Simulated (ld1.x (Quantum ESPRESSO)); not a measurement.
americium: variants of one PAW potential

Base potential:

Am (Z = 95), PAW, made with ld1.x (Quantum ESPRESSO) 7.5 (PBE, fully relativistic). Core [Xe] 4f14 5d10, reference 5f7 6s2 6p6 6d0 7s1.75 7p0.25. Waves: 6s (bound): rcut 2.30, rcutus 2.70 bohr; 7s (bound): rcut 2.30, rcutus 2.70 bohr; 6p (bound): rcut 2.30, rcutus 2.65 bohr; 7p (bound): rcut 2.30, rcutus 2.65 bohr; 6d (bound, empty): rcut 2.35, rcutus 2.95 bohr; 6d channel at 1.15 Ry: rcut 2.35, rcutus 2.95 bohr; 5f (bound): rcut 1.30, rcutus 1.40 bohr; 5f channel at 4 Ry: rcut 1.30, rcutus 1.40 bohr. Local part: all-electron potential smoothed inside 1.20 bohr (lloc = -1). Core correction: a·sin(br)/r model core, default radius (ld1.x builds one for every PAW set, though the input has nlcc=.false.). Augmentation charge: BESSEL, radius 1.05 bohr.

Open shells are filled in proportion to 2j + 1 (rel_dist='average').

All-electron outer shells of the reference configuration (PBE, scalar-relativistic, ld1.x):

```csv
shell,level (eV),outermost node (bohr),outermost maximum (bohr)
5p,-233.18,0.39,0.67
5d,-111.58,0.41,0.75
6s,-51.26,0.73,1.26
6p,-23.29,0.83,1.52
7s,-4.15,1.66,3.39
5f,-2.95,0.41,0.96
6d,-1.49,1.01,2.42
7p,-1.15,2.14,5.12
```

Cutoffs, loose and tight: the cutoffs (Ry, on a coarse ladder) from which the occupation-weighted sum of valence levels, in a spherical-Bessel basis at the reference potential, stays within 10 and 1 mRy of its value at 400 Ry. They do not see the model core or the augmentation charge, which bear on the density cutoff. Test errors are all-electron minus pseudo excitation energies from the reference, over the configurations 5f7 6s2 6p6 6d0 7s2 7p0; 5f7 6s2 6p6 6d0 7s1 7p0; 5f7 6s2 6p6 6d0 7s0 7p0; 5f7 6s2 6p6 6d0 7s0 7p2; 5f7 6s2 6p5 6d0 7s2 7p0; 5f7 6s2 6p6 6d0 7s0 7p1; 5f6 6s2 6p6 6d1 7s1 7p0. A dash means not determined; rows that change the core or the reference have their own tests. The largest error is taken over the tests solved by every variant that gives reliable tests at all: 5f7 6s2 6p6 6d0 7s0 7p0; 5f7 6s2 6p6 6d0 7s1 7p0; 5f7 6s2 6p6 6d0 7s2 7p0.

Cutoffs are not given where the Bessel-basis levels miss the radial ones by over 6 mRy, ghosts where they miss by over 20 mRy; a channel whose overlap is not positive is not tested.

```tsv
change	outcome	bound ghosts	largest test error (meV)
base	generated	not determined	+91
waves 6s (bound): rcut 2.30, rcutus 4.00 bohr; 7s (bound): rcut 2.30, rcutus 4.00 bohr	generated	not determined	test run stopped at test 1 of 7 (negative rho)
wave 5f channel at 4 Ry: rcut 1.30, rcutus 1.40 bohr becomes 5f channel at -0.02 Ry: rcut 1.30, rcutus 1.40 bohr	generated	not determined	+35
reference 5f7 6s2 6p6 6d0 7s1.5 7p0	generated	not determined	+70 over the solved tests; test run stopped at test 5 of 7 (negative rho), 1 before it not solved
local potential all-electron potential smoothed inside 2.70 bohr (lloc = -1)	generated	not determined	+27
waves 6d (bound): rcut 2.35, rcutus 3.06 bohr; 6d channel at 1.15 Ry: rcut 2.35, rcutus 3.06 bohr	generated	not determined	+91
local potential all-electron potential smoothed inside 2.92 bohr (lloc = -1)	generated	not determined	+50
waves 5f (bound): rcut 1.30, rcutus 1.68 bohr; 5f channel at 4 Ry: rcut 1.30, rcutus 1.68 bohr	generated	not determined	-79
```

Time and hardware: 8 timed runs behind this took 3.7 to 9.4 s of wall time each (median 5.7 s), on one thread (processor not recorded).
